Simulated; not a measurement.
```yaml
crystal:
  periodic: [false, false, false]
  atoms:
    - {symbol: C, position_ang: [0.751583, 0.120945, 1.417513]}
    - {symbol: C, position_ang: [-0.057651, -0.357545, 0.773799]}
    - {symbol: F, position_ang: [-0.826923, -1.492142, 1.244619]}
    - {symbol: B, position_ang: [0.293594, 0.158169, -0.803876]}
    - {symbol: S, position_ang: [-0.961111, -0.976421, -2.211955]}
    - {symbol: H, position_ang: [1.215818, 1.255215, 1.522170]}
    - {symbol: H, position_ang: [0.884220, -0.188449, 2.764766]}
    - {symbol: H, position_ang: [0.020893, 0.928804, -1.223084]}
    - {symbol: H, position_ang: [-0.931206, -0.036578, -3.033116]}
basis:
  gaussian: {orbitals: def2-TZVPD, nuclear_model: gaussian}
magnetization: {spin_polarized: true, initial_magnetization: 2}
hamiltonian: {xc: {name: HF}}
relax: {f_tol: 0.0001, max_steps: 2}
```

```sh
$ dft run in.yaml --threads 2 --pin off --events-out ev --progress --plain --max-ram 4352MiB
```

Shortened log:

```
Functional definition: HF
1550 factors; their error is unknown
mean field evaluation 1: about -16306.7489 eV, gradient 2.5e1 eV
mean field evaluation 2: about -16310.4851 eV, gradient 1.2e1 eV
mean field evaluation 4: about -16311.7258 eV, gradient 1.6e0 eV
mean field evaluation 8: about -16311.8348 eV, gradient 3.4e-1 eV
mean field evaluation 16: about -16311.8658 eV, gradient 1.2e-1 eV
mean field evaluation 32: about -16311.8028 eV, gradient 9.5e-1 eV
mean field -16312.07272160 eV, -599.4576157988 hartree, gradient 8.8e-6 eV, S^2 2.034299; 3 other end points of the search recorded, 0 dependent functions left out
reference -16312.07272160 eV, -599.4576157988 hartree; 24, 22 occupied and 209, 211 virtual orbitals, 1550 factors
relax step   1: F+E_penalty+E_count = -16312.07272160 eV  Δ(F+E_penalty+E_count) = +0.000e0 eV  max|allowed force component| = 1.926e1 eV/Å  Δτ_max = 0.0000 Å  (221 SCF iters, accepted)
1550 factors; their error is unknown
mean field evaluation 128: about -16316.8474 eV, gradient 4.6e-1 eV
mean field -16317.05932841 eV, -599.6408702189 hartree, gradient 9.4e-6 eV, S^2 2.146790; 0 other end points of the search recorded, 0 dependent functions left out
reference -16317.05932841 eV, -599.6408702189 hartree; 24, 22 occupied and 209, 211 virtual orbitals, 1550 factors
relax step   2: F+E_penalty+E_count = -16317.05932841 eV  Δ(F+E_penalty+E_count) = -4.987e0 eV  max|allowed force component| = 6.037e0 eV/Å  Δτ_max = 0.1945 Å  (77 SCF iters, accepted)
Error: geometry relaxation did not converge after 2 steps: max|allowed force component| = 6.04e0 eV/Å (threshold 1.0e-4). Raise `relax.max_steps` over both its present limit and 2, loosen `relax.f_tol`, or start from a geometry closer to equilibrium. Where this run's directory can be resumed (`checkpoint.write`), a resume goes on for up to `relax.max_steps` more
```

In this input the relaxation is allowed too few steps for its threshold. No converged result was reached.

The run that failed lasted 40 s of wall time on 2 threads of Arm Neoverse V1. The host was shared with other jobs. The program was a development build.
